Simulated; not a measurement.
Cm3+, 93 electrons, occupied as [Rn] 5f7. Method: scalar-relativistic Kohn-Sham, PBE, spin-polarised, spherical densities, finite nucleus; open shells are filled with parallel spins first (spin-orbit coupling, left out, can overturn this in heavy ions); Fermi nuclear charge, rms radius 5.8153 fm; computed with a radial shooting solver on a logarithmic mesh with Libxc functionals.

Normalised radial functions P(r) = r R(r), r in bohr:

r	5d down	6s up	6p down
0.001088	0.0000	0.0826	0.0029
0.001451	0.0001	0.0970	0.0046
0.001951	0.0002	0.1123	0.0074
0.002602	0.0004	0.1265	0.0116
0.003498	0.0009	0.1377	0.0182
0.004703	0.0020	0.1420	0.0283
0.006273	0.0041	0.1342	0.0428
0.008434	0.0088	0.1077	0.0640
0.01134	0.0184	0.0567	0.0921
0.01512	0.0369	-0.0177	0.1243
0.02033	0.0726	-0.1098	0.1559
0.02734	0.1357	-0.1889	0.1707
0.03646	0.2322	-0.2068	0.1467
0.04902	0.3640	-0.1164	0.0608
0.06538	0.4871	0.0748	-0.0770
0.0879	0.5157	0.2656	-0.2094
0.1182	0.3203	0.2501	-0.2097
0.1576	-0.1198	-0.0473	-0.0109
0.2119	-0.6123	-0.3793	0.2641
0.2849	-0.6988	-0.2724	0.2870
0.38	-0.1371	0.2685	-0.0657
0.5109	0.7703	0.5899	-0.4505
0.6869	1.2948	0.1188	-0.3289
0.9162	1.1217	-0.6908	0.2656
1.232	0.6033	-1.0547	0.8121
1.643	0.2129	-0.7939	0.8939
2.209	0.0437	-0.3472	0.5971
2.97	0.0047	-0.0863	0.2518
3.961	0.0002	-0.0116	0.0652
5.325	0.0000	-0.0006	0.0082

5d down: eigenvalue -142.36 eV, 2 radial nodes at r = 0.147, 0.398 bohr, <r> = 0.803 bohr, 90 % of the charge inside 1.17 bohr. 6s up: eigenvalue -81.414 eV, 5 radial nodes at r = 0.0142, 0.0591, 0.152, 0.333, 0.717 bohr, <r> = 1.34 bohr, 90 % of the charge inside 1.89 bohr. 6p down: eigenvalue -47.870 eV, 4 radial nodes at r = 0.0562, 0.159, 0.364, 0.816 bohr, <r> = 1.67 bohr, 90 % of the charge inside 2.40 bohr.

Cost: the calculation behind this took 0.42 s (wall time) on one thread (processor not recorded).
